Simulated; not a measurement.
Reaction (substitution at a C–C bond): `CCCCCCCCCCO` + HCl → `CCCCCCCCCl` + `CCO`

Computed with an electronic-structure code on PBE0-D4/def2-TZVP structures; ΔE is electronic, products minus reactants. CBS: MP2 limit from def2 TZ/QZ plus the TZ coupled-cluster correction, frozen cores. This one scheme is used for every species. DFT in def2-TZVPP. Each species was taken in one conformer, which may not be the lowest.

CCSD(T)/CBS gives +11.4 kJ/mol.

(1) Another level gave +0.9 kJ/mol. Which?
A. HF/def2-TZVPP
B. r2SCANh/def2-TZVPP
C. CAM-B3LYP-D4/def2-TZVPP
D. CCSD/def2-TZVPP

Largest T1 diagnostic among the species: 0.009.

Results:

(1) B. r2SCANh 0.9, CCSD/def2-TZVPP 12.9, HF/def2-TZVPP -13.9, CAM-B3LYP-D4 7.4 kJ/mol.

In def2-TZVPP, CCSD(T) changes the Hartree–Fock value by +28.9 kJ/mol (the triples alone add +2.1 kJ/mol) and MP2 changes it by +29.7 kJ/mol. At CCSD(T), def2-SVP lies +12.9 kJ/mol from the extrapolated value and def2-TZVPP +3.6 kJ/mol.

CCSD(T)/CBS has its own doubt, a few kJ/mol and more with outer-core shells, so smaller differences from it don't rank the levels.

Wall times of runs on species here: CCSD(T)/def2-TZVPP single point (4 runs), 0.25 to 99 s each. They ran on 2 to 10 threads of AMD EPYC 7R13 (where recorded), plus one NVIDIA H100 GPU for 2 of the runs. Some shared hosts and GPUs; development build.
